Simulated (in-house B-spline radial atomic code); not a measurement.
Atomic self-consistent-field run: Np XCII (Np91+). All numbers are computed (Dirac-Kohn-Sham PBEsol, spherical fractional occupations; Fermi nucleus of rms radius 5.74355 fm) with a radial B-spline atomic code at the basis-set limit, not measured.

Command:
```bash
python run_scf.py task.json out
```
Settings (nuclear radius in fm, mass in u):
```
Z                93
configuration    1s2
hamiltonian      dirac
method           pbesol
spin_polarised   False
nucleus          fermi
rms_radius       5.74355
atomic_mass      237.04817
speed_of_light   137.035999084
```

Output (hartree, bohr):
```
 radial grid: 48 intervals, B-splines of order 8, outer radius 0.3272 bohr

 iter        energy (Eh)    residual
    1       -9881.334886    3.80e+00
    2       -9882.381197    4.09e-02
    3       -9882.381235    2.03e-02
    4       -9882.381245    1.01e-02
    5       -9882.381248    7.89e-05
    6       -9882.381248    4.82e-09

 total energy                     -9882.38125
 kinetic                           13335.1534
 electron-nucleus                 -23292.3961
 Hartree                             143.6949
 exchange-correlation                -68.8335

 first-order corrections (not in the total)
   Gaunt                            12.5596
   retardation                       0.0000
   frequency dependence              0.0000
   self-energy                      27.0646
   Uehling                          -7.2563
   Wichmann-Kroll                    0.3909
   recoil                            0.0229

 orbital      occ     eigenvalue          <r>       <r^2>       <1/r>       r_max    small
 1s1/2      2.000     -4879.1385    0.0133773 0.000251438     125.291    0.007953  1.31e-01
```

Run time, properties included: 0.1 s on 1 thread of Arm Neoverse V2 (shared host).

For the Dirac Hamiltonian the kinetic term is c α·p + (β - 1)c².
